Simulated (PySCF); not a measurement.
Delta-SCF ions had no search for a lower state. Excitations are Tamm–Dancoff values on a coarser integration grid. The basis has no diffuse functions, so Rydberg states are missing or too high.

# CH8N2Si, SMILES `NC[SiH2]N` (charge 0, multiplicity 1)

Method: PBE-D3(BJ)/def2-TZVP // B3LYP-D3(BJ)/def2-TZVP (PySCF).

| Property | Value |
|---|---|
| HOMO | -4.97 eV |
| dipole moment | 1.68 D |
| HOMO–LUMO gap | 4.68 eV |
| LUMO | -0.29 eV |
| S1 excitation (TDA) | 4.74 eV |
| S1 oscillator strength | 0.006 |
| brightest of the four lowest singlets (TDA) | 6.03 eV |
| T1 excitation (TDA) | 4.60 eV |
| S1–T1 gap (TDA) | 0.15 eV |
| vertical ionisation energy (Delta-SCF) | 8.17 eV |
| total energy | -441.6652 Ha |
| cost | about 90 core-seconds (a rough figure) |

```xyz
12

N     -1.8086     0.4762     0.2639
C     -0.7534     0.5789    -0.7648
Si     0.7468    -0.5213    -0.4534
N      1.3738    -0.1568     1.1181
H     -1.3899     0.5453     1.1861
H     -2.2443    -0.4386     0.2221
H     -1.1910     0.3564    -1.7420
H     -0.4326     1.6248    -0.8286
H      1.7318    -0.3482    -1.5609
H      0.3407    -1.9484    -0.3998
H      1.8383     0.7216     1.2916
H      1.7883    -0.8898     1.6716
```
